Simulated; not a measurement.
CH3FSeSi (`FC1[SiH2][Se]1`). The species carries charge 0 and has multiplicity 1. Correlated methods include outer-core shells of Se, which these sets cover unevenly. Scalar relativity is left out up to krypton.

```xyz
7

F     1.4450   -1.0709    0.8073
C     0.1962   -0.8324    0.3227
Si   -0.1848    0.7939   -0.4884
Se   -0.9812    0.2653    1.5263
H    -0.2890   -1.7654    0.0508
H     0.9249    1.7659   -0.5766
H    -1.1111    0.8436   -1.6420
```

Give the diagnostics of a CCSD(T)/def2-TZVPP run (frozen core). (An estimate is asked.)

Computed: T1 = 0.0122, largest single amplitude 0.025, largest double 0.031, (T) share of the correlation energy 3.9 %, 10 CCSD cycles. The RHF solution is stable towards an unrestricted one. T1 lies under the customary mark of 0.02 for closed shells.
